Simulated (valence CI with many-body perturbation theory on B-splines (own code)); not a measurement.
**Mc LIII: input, log and results**

Calculated by configuration interaction combined with many-body perturbation theory (CI+MBPT): three valence electrons over a frozen Dirac-Fock core [Kr] 4d10 4f14, a basis of 11 s, 11 p, 10 d, 8 f, 5 g, 2 h functions for each j, with the one-electron correlation potential Σ1 (screened to all orders), the two-electron term Σ2, the three-electron term Σ3, Breit, model QED; selected single and double excitations, second order for the rest, scaled by the run's own slope (own B-spline code, finite nucleus).

Command, and the settings that its task file holds:

```sh
python run_cv.py task.json out
```

```
atom Mc  Z=115  mass_number=290  rms_radius_fm=6.1036
core [Kr] 4d10 4f14
valence 5s2 5p1
avg = 1
basis = M
breit = 1
cap = 32000
capref = 2000
cscale = 1
de = 0.0
dress = 0
eps = 2e-08
extrap = 1
h = 0.27
hh = 1
l2 = 3
lcore = 6
maxit = 60
n2 = 5
natural = 1
nlev = 150
nno = [5, 5, 5, 4, 2, 1]
nroot = 36
nsp = [6, 6, 5, 4, 3, 1]
pt2 = 1
qed = 1
rpa = 1
s1 = 1
s2 = 1
s3 = 1
screen = 1
tol = 2e-05
whole = 1
```

Task: Roughly how long does this run take on one core of Arm Neoverse V2, and how much memory?

Result: 73 s on 1 thread of Arm Neoverse V2, with other jobs on the host, peak memory 0.63 GiB.

Log. The first blocks belong to the next ion, which gives the ionisation energy. Fields: 2J, parity (1 odd), roots, reference size, generating configurations, candidates as configurations/state functions, variational space P, stored matrix elements, Davidson steps; e2 is the range of second-order energies in hartree. The first line gives the box (bohr), its intervals, the orbitals and the steps of their self-consistent field. Window is the range of levels sought, series limit the energy at which the first omitted orbital would enter, core excitation an estimate of the first excitation out of the core, left out the lowest levels not solved, and shifts from estimates the range by which levels moved from their first estimate, all in cm⁻¹.

```
rmax 5.3 intervals 58 orbitals 83 references ['5s2 5p', '5s2 5d', '5s 5p2', '5s2 5f', '5s 5p 5d'] scf 2 t 1.2
2J=0 par=0 roots 2 ref 16 generators 2 cand 400/400 P 386/386 nnz 0 it 0
2J=0 par=0 roots 2 ref 16 generators 3 cand 30/30 P 406/406 nnz 0 it 0
   second order: generators 4 cand 10/10 e2 -0.00000 -0.00000
reference levels 1216, estimated 10, window 3340701 1/cm; series limit 14894429, core excitation 4175876
2J=1 par=1 roots 1 ref 70 generators 1 cand 1072/1356 P 1090/1603 nnz 0 it 3
2J=1 par=1 roots 1 ref 70 generators 3 cand 3406/5070 P 1292/1908 nnz 0 it 4
   second order: generators 4 cand 3204/4765 e2 -0.00000 -0.00000
2J=1 par=0 roots 2 ref 75 generators 2 cand 1793/2656 P 1986/2923 nnz 1.6e+06 it 4
2J=1 par=0 roots 2 ref 75 generators 5 cand 3894/6015 P 2479/3702 nnz 2.5e+06 it 4
   second order: generators 9 cand 4611/7270 e2 -0.00001 -0.00000
2J=3 par=1 roots 2 ref 118 generators 4 cand 6132/13297 P 1838/3468 nnz 2.2e+06 it 4
2J=3 par=1 roots 2 ref 118 generators 5 cand 5445/12060 P 2579/4863 nnz 4e+06 it 4
   second order: generators 9 cand 4704/10665 e2 -0.00002 -0.00001
2J=3 par=0 roots 1 ref 123 generators 2 cand 4383/8830 P 1804/3563 nnz 2.2e+06 it 3
2J=3 par=0 roots 1 ref 123 generators 3 cand 3932/7889 P 2524/5116 nnz 4.5e+06 it 4
   second order: generators 6 cand 4771/10381 e2 -0.00002 -0.00002
2J=5 par=0 roots 1 ref 137 generators 2 cand 4921/11829 P 1956/4217 nnz 3.1e+06 it 4
2J=5 par=0 roots 1 ref 137 generators 4 cand 5799/14238 P 2676/5829 nnz 5.9e+06 it 4
   second order: generators 8 cand 6599/17540 e2 -0.00002 -0.00002
left out: unestimated 4983532, estimated 3667927, shifts from estimates 0 to 7
operators 6.3
```

The Davidson iterations converged.

No measured spectrum was set against this ion. As an estimate, large intervals hold to a few tenths of a per cent, small ones and those within an open d or f shell to about a per cent. The list stops below the first excitations out of the core. The start configuration was taken from a lighter ion of the sequence.

```
Valence energy                            : -304.9058 hartree
Ionisation energy                         : 2633.8 eV
Reference configurations for the orbitals : 5s2 5p, 5s2 5d, 5s 5p2, 5s2 5f, 5s 5p 5d
Radial orbitals                           : 83
Box radius                                : 5.281 bohr
Largest variational space                 : 5829
Lowest levels                             : (5s^2 5p1/2) J=1/2 0.00, (5s 5p1/2^2) J=1/2 119.95, (5s^2 5p3/2) J=3/2 330.31 eV
```

Levels are named by their leading jj configuration (3d3/2^4 stands for four electrons in 3d with j = 3/2), which in mixed levels can hold well under half, so a name can repeat and another be missing.
